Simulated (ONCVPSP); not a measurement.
## holmium ONCV: all-electron and pseudo phase curves

holmium, optimised norm-conserving Vanderbilt (ONCV), made with ONCVPSP 4.0.1 (LDA (Perdew-Wang 92), non-relativistic). Core [Kr] 4d10, reference 4f11 5s2 5p6 6s2. Waves: 5s+6s: rc 2.00 bohr, ncon 4, nbas 7, qcut 4.9 1/bohr, 2 projectors; 5p: rc 2.55 bohr, ncon 4, nbas 7, qcut 4.4 1/bohr, 1 projector; d scattering state at 0.05 Ha: rc 1.95 bohr, ncon 4, nbas 7, qcut 4.6 1/bohr, 3 projectors, debl 2.2 Ha; 4f: rc 1.25 bohr, ncon 3, nbas 7, qcut 15.9 1/bohr, local. Local part: the f channel. Core correction: Teter function fitted to the true core (icmod 2), fcfact 0.75.

The phase is arctan(r·R′/R) of the radial function R(r), unwrapped; energies in Ha, scanned from -3 to 5 Ha. A pole is an energy at which the radial function vanishes at the test radius. The pseudo phase is shifted by a multiple of π to meet the all-electron one at the reference energy, and phase errors are pseudo minus all-electron; the curves can meet again beyond the range given. Levels narrower than the energy grid can be missing from the lists of poles.

Problem. For each channel, where are the poles, and over which energies does the pseudopotential scatter like the atom?

Solution.

| channel | radius (bohr) | reference energy (Ha) | poles, all-electron | poles, pseudo | unbroken range about the reference energy with phases within 0.05 rad | phase error 1 Ha above the reference energy (rad) |
| --- | --- | --- | --- | --- | --- | --- |
| s | 2.03 | -0.13 | -1.11 | -1.11, 4.58 | below 4.6 | -0.002 |
| p | 2.58 | -0.92 | -0.74, 2.88 | -0.74, 2.43 | below 0.2 | -0.025 |
| d | 1.98 | 0.05 | 1.57 | 1.57 | the whole range | -0.000 |
| f | 1.27 | -0.27 | 0.36 | 0.45 | -0.7 to 0.8 | +0.044 |

Note: ghosts flagged at negative energy: s at -482.3 eV, p at -192.3 eV; GHOST(+) flagged for d at 209.1 eV. A true bound ghost makes a file unfit for plane-wave use.

Phases in the p channel:

| E (Ha) | all-electron | pseudo |
| --- | --- | --- |
| -2.98 | 1.358 | 1.358 |
| -2.76 | 1.344 | 1.344 |
| -2.54 | 1.328 | 1.327 |
| -2.32 | 1.306 | 1.306 |
| -2.10 | 1.278 | 1.278 |
| -1.88 | 1.238 | 1.238 |
| -1.66 | 1.173 | 1.172 |
| -1.44 | 1.039 | 1.037 |
| -1.22 | 0.576 | 0.571 |
| -1.00 | -1.035 | -1.036 |
| -0.78 | -1.535 | -1.536 |
| -0.56 | -1.695 | -1.697 |
| -0.34 | -1.798 | -1.804 |
| -0.12 | -1.902 | -1.914 |
| 0.10 | -2.041 | -2.068 |
| 0.32 | -2.277 | -2.350 |
| 0.54 | -2.753 | -2.947 |
| 0.76 | -3.506 | -3.736 |
| 0.98 | -4.036 | -4.173 |
| 1.20 | -4.291 | -4.378 |
| 1.42 | -4.427 | -4.491 |
| 1.64 | -4.511 | -4.564 |
| 1.86 | -4.568 | -4.616 |
| 2.08 | -4.611 | -4.658 |
| 2.30 | -4.644 | -4.693 |
| 2.52 | -4.673 | -4.726 |
| 2.74 | -4.697 | -4.758 |
| 2.96 | -4.720 | -4.795 |
| 3.18 | -4.742 | -4.839 |
| 3.40 | -4.765 | -4.901 |
| 3.62 | -4.789 | -5.004 |
| 3.84 | -4.817 | -5.231 |
| 4.06 | -4.851 | -5.962 |
| 4.28 | -4.895 | -7.089 |
| 4.50 | -4.960 | -7.467 |
| 4.72 | -5.067 | -7.608 |
| 4.94 | -5.286 | -7.681 |

The ONCVPSP run behind this needed 4.6 s (wall time) on one thread (processor not recorded).
